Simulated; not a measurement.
C2H5Cd, doublet, at a GFN2-xTB geometry (such geometries of metal compounds can be far from the true shape) (the spin is typed, not shown lowest) (core potentials on Cd), with bond 1-2 at 1.5 times its length.

The input:
Input:
```yaml
crystal:
  periodic: [false, false, false]
  atoms:
    - {symbol: Cd, position_ang: [0.46794279, 1.64643178, 0.95174454]}
    - {symbol: C, position_ang: [-0.06194642, -1.60761260, -0.75591768]}
    - {symbol: C, position_ang: [-1.46593042, -1.47270462, -1.31110621]}
    - {symbol: H, position_ang: [0.00958159, -2.42399845, -0.03318615]}
    - {symbol: H, position_ang: [0.67608025, -1.73578800, -1.55142422]}
    - {symbol: H, position_ang: [-1.53176292, -0.63365091, -2.01179403]}
    - {symbol: H, position_ang: [-2.19244167, -1.31585186, -0.50681331]}
    - {symbol: H, position_ang: [-1.77722280, -2.37282283, -1.85578147]}
basis:
  gaussian:
    orbitals: def2-SV_P_.json
hamiltonian:
  xc: pbe0
magnetization: {spin_polarized: true, initial_magnetization: 1}
scf: {lower_state_search: standard}
```
The basis file holds def2-SV(P) in the JSON format of the Basis Set Exchange.

Q: Give the <S^2> at the level PBE0/def2-SV(P).

A: 0.754

Q: Estimate the total energy that PBE0/def2-SV(P) returns for this input.

A: -246.711211 Ha

Q: What number of basis functions does PBE0/def2-SV(P) give?

A: 62
